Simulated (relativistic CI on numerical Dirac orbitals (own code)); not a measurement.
Mt XCII: sensitivity of the levels to the model

Base calculation: Dirac-Coulomb-Breit CI, KLI orbitals optimised for each configuration, a model potential for QED, unscaled Slater integrals.

Configurations in the expansion (outside the closed core [Ne]): 3s2.3p6, 3s2.3p5.3d, 3s.3p6.3d, 3s2.3p5.4s, 3s2.3p5.4p, 3s2.3p5.4d, 3s2.3p5.4f, 3s.3p6.4s, 3s.3p6.4p, 3p6.3d.4p, 3s.3p6.4d, 3s2.3p5.5s, 3s.3p6.4f, 3s2.3p5.5p, 3s2.3p5.5d, 3s2.3p5.5f, 3s2.3p5.5g, 3s2.3p5.6s, 3s.3p6.5s, 3s2.3p5.6p, 3s2.3p5.6d, 3s.3p6.5p, 3p6.3d2, 3p5.3d3, 3p5.3d2.4s, 3p5.3d2.4p, 3p5.3d2.4d, 3p5.3d2.4f, 3p6.3d.4s, 3p5.3d.4s2, 3p5.3d.4s.4p, 3p5.3d.4s.4d, 3p5.3d.4s.4f. Double excitations out of closed p, d and f shells are left out; levels of such configurations are missing from the list, as are those of other unlisted configurations, and high levels can miss mixing partners. These lack a partner that the ground configuration has and come out too high: 3s2.3p5.5s, 3s2.3p5.5p, 3s2.3p5.5d, 3s2.3p5.5f, 3s2.3p5.5g.

Variants: (1) valence Slater integrals scaled by 0.9; (2) Breit term removed; (3) QED terms removed. Shifts of the energy above 3s2.3p6 1S_0, in eV, for the lowest level and the first level of each name with at least 55 % of one term (blank where a level changes its place among those of its configuration and J or its character, or is not in the variant):

```tsv
Level	Base	Δ(1)	Δ(2)	Δ(3)
3s2.3p6 1S_0	0.00	0.00	0.00	0.00
3s2.3p5.3d 3P°_0	397.90	+3.53	+1.36	+5.01
3s2.3p5.3d 3P°_1	418.71	+1.44	+3.34	+5.01
3s2.3p5.3d 3F°_4	874.84	+1.34	+14.18	+4.13
3s2.3p5.3d 3D°_3	902.92	-1.26	+11.95	+4.13
3s2.3p5.3d 1P°_1	951.01	-6.04	+11.38	+4.14
3s2.3p5.3d 3F°_2	2915.97	+1.65	+29.85	+5.87
3s.3p6.3d 3D_1	3329.09	+1.04	+9.50	+23.17
3s.3p6.3d 3D_2	3342.08	-0.35	+11.06	+23.17
3s.3p6.3d 3D_3	3795.62	+1.07	+19.27	+22.28
3s.3p6.3d 1D_2	3821.14	-1.40	+17.81	+22.30
3s2.3p5.4s 3P°_2	5456.15	+0.27	+11.07	-4.32
3s2.3p5.4s 1P°_1	5463.37	-0.48	+11.28	-4.30
3s2.3p5.4p 3D_3	6590.96	+0.35	+13.83	+2.41
```

At this charge energies of transitions that change n are usually good to better than 1 %, and those within a shell (Δn = 0) to a few per cent.

Ionisation energy from the two ground configurations alone: base 14530.7 eV; Breit term removed 14554.1 eV; QED terms removed 14535.5 eV. The NIST ASD value (theoretical) is 14500 eV.

LS names give the leading component of a level, which can be under half, so a name can repeat, a term be missing and a line seem to break the LS rules.

Timing: 4 timed runs behind this needed 1.7 to 6.8 s of wall time each, on one thread of Intel Xeon Platinum 8488C (Sapphire Rapids). The hosts were shared with other jobs, which can slow a run.
